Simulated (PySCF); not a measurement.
Where the electron goes

Species: Cu(SMe2)(OH), C2H7CuOS (singlet state).
Z-matrix (Å and degrees, PBE0-D3(BJ)/def2-SVP geometry), rows numbered from 1:
```
Cu
S   1  2.1758
C   2  1.8094  1  105.24
C   2  1.8098  1  104.98  3  -105.56
H   3  1.0982  2  110.98  1   -50.98
H   3  1.0994  2  109.73  1  -173.54
H   3  1.0979  2  106.71  1    68.03
H   4  1.0982  2  110.93  1    51.41
H   4  1.0994  2  109.74  1   173.87
H   4  1.0977  2  106.74  1   -67.59
O   1  1.7781  2  176.74  3    56.00
H  11  0.9630  1  110.00  3  -133.33
```

Computed with TDDFT wB97X-D/def2-SVPD, vertical, gas phase, core orbitals frozen in the response (PySCF 2.14.0, density-fitted response routines).

Kohn–Sham orbitals with the atoms that hold most of them (Löwdin shares over 4%, at most four atoms; ? is withheld):

| orbital | ε (eV) | atoms |
| --- | --- | --- |
| HOMO-3 | -9.59 | Cu1 99% |
| HOMO-2 | -9.21 | Cu1 78%, O11 13% |
| HOMO-1 | -8.15 | Cu1 51%, O11 37%, S2 5%, H12 4% |
| HOMO | -7.95 | ? |
| LUMO | 1.19 | ? |
| LUMO+1 | 1.25 | S2 46%, Cu1 21%, C3 9%, C4 9% |
| LUMO+2 | 1.64 | Cu1 38%, S2 37%, C4 5%, C3 5% |

(1) Give the leading atoms of the HOMO.

(2) Which atoms hold the LUMO, and with what shares?

(3) How does S1 compare with the orbital gap of 9.14 eV?

(4) One configuration dominates each of S2 and S7. Which, and how do the shares of the two leading atoms of either orbital change from the occupied to the empty one?

Results:

(1) O11 (bonded to Cu and H) 64%; Cu1 (bonded to O and S) 28%; H12 (bonded to O) 6%.

(2) Cu1 (bonded to O and S) 44%; S2 (bonded to 2 C and Cu) 18%; C3 (bonded to S and 3 H) 8%; C4 (bonded to S and 3 H) 8%. By element: copper 44%, sulfur 18%, carbon 15%.

(3) S1 is at 4.76 eV (f = 0.0058), 4.38 eV below the gap, made of HOMO→LUMO (41%), HOMO→LUMO+3 (18%), HOMO→LUMO+2 (16%). 

(4) 
- S2 (4.93 eV, f 0.051), HOMO-1→LUMO+1 (74%): Cu1 51% → 21%, O11 37% → at most 9%, S2 5% → 46%
- S7 (5.57 eV, f 0.015), HOMO-2→LUMO+1 (76%): Cu1 78% → 21%, O11 13% → at most 9%, S2 at most 4% → 46%; the Löwdin share of copper is 78% in HOMO-2 and 21% in LUMO+1

Orbitals of the list HOMO-3 to LUMO+2 that lie within 0.01 eV of each other are written together with a slash and their weights summed (≥ marks a lower bound); for degenerate orbitals outside that list single weights are arbitrary.

Time: 1.8 min (with the writing of density and orbital grids); peak memory 0.94 GiB. Hardware: Arm Neoverse V1, one thread (shared host).
